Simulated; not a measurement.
The numbers below are computed, except where a source is named.
Coulomb parameter of the 3d shell of neutral vanadium in the model configuration [Ar] 3d2 4s2 4p1, as a second difference U = [E(n + 0.25) + E(n - 0.25) - 2 E(n)] / (0.25)^2 with all orbitals relaxed. "Bare": the charge of the atom changes with n. "Screened": the 4p shell takes up the change at fixed total charge, which measures U(3d,3d) + U(4p,4p) - 2 U(3d,4p). Level of theory: Dirac Kohn-Sham, PBE, spin-unpolarised, spherical densities, finite nucleus; open shells are shared between the two j in proportion to 2j + 1; Fermi nuclear charge, rms radius 3.6002 fm (a radial shooting solver on a logarithmic mesh with Libxc functionals). Estimate both.

Answer. U(bare) = 11.827 eV, U(screened by 4p) = 4.835 eV, against the Slater integral F0(3d,3d) = 19.919 eV with frozen orbitals. The step up makes a negative ion, whose loosely bound charge lowers the bare value.

Timing: 5 timed runs behind this needed 0.1 to 0.12 s of wall time each (median 0.11 s), on one thread (processor not recorded).
